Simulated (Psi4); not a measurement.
Here is a job for Psi4.
```
memory 2 GB

molecule mol {
0 3
  O     0.863189    1.826044   -0.658817
  C     0.394161    0.884222    0.069748
  C     1.135481   -0.479910    0.114715
  C     0.055620   -1.542524   -0.049711
  C    -1.189062   -0.886295    0.537486
  C    -1.111390    0.536018    0.004577
  H     1.910358   -0.514339   -0.652910
  H     1.614324   -0.538693    1.096959
  H     0.327645   -2.471410    0.453209
  H    -0.102845   -1.755736   -1.107763
  H    -1.133346   -0.881928    1.626708
  H    -2.113489   -1.378749    0.235734
  H    -1.449733    0.597031   -1.036691
  H    -1.667289    1.266410    0.594403
}

set basis cc-pvdz
set reference uhf
set freeze_core true
set mp2_type conv
set scf_type pk
set puream true
set d_convergence 1e-8

energy('mp2')
print_variables()
```

Problem. Predict the total energy from MP2/cc-pVDZ (Psi4).

Solution. -269.6073 Eh

Problem. What MP2 correlation energy does MP2/cc-pVDZ give?

Solution. -0.8149 Eh

Problem. Predict the SCF-reference <S^2> from MP2/cc-pVDZ.

Solution. 2.015

Problem. Estimate the number of basis functions that MP2/cc-pVDZ returns for this input.

Solution. 124

Problem. What is the computed nuclear repulsion energy (MP2/cc-pVDZ)?

Solution. 234.8125 Eh

The molecule is cyclopentanone in a triplet state, which is an excited state: its ground state is a closed-shell singlet. The energies and <S^2> belong to the triplet solution on which the SCF converged, which isn't shown to be the lowest triplet.
